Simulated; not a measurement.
Species: Fr. Configuration: [Rn] 7p1 (not the ground configuration). Calculated with a radial shooting solver on a logarithmic mesh with Libxc functionals: Dirac Kohn-Sham, BLYP, spin-unpolarised, spherical densities, finite nucleus; open shells are shared between the two j in proportion to 2j + 1; Fermi nuclear charge, rms radius 5.6951 fm.

Radial electron density D(r) = 4 pi r^2 rho(r):

r (bohr),D(r) (e/bohr)
0.003176,70.15
0.00448,95.21
0.006319,118.2
0.008842,130.5
0.01247,127.3
0.01759,116.7
0.02462,122.0
0.03473,151.6
0.04899,164.9
0.06855,139.5
0.09669,141.1
0.1364,156.7
0.1909,107.2
0.2692,102.3
0.3798,98.79
0.5314,47.43
0.7496,31.82
1.057,19.06
1.48,8.920
2.087,4.992
2.944,1.749
4.12,0.3454
5.811,0.1563
8.197,0.1323
11.47,0.05040
16.18,0.006505
22.82,0.0002273

D(r) has 5 maxima, at r = 0.00973, 0.0456, 0.127, 0.318, 6.35 bohr, and minima at 0.0195, 0.0804, 0.228, 5.95 bohr, inside which lie 2.05, 10.93, 30.10, 86.25 electrons.

The calculation behind this took 0.24 s on one thread (processor not recorded).
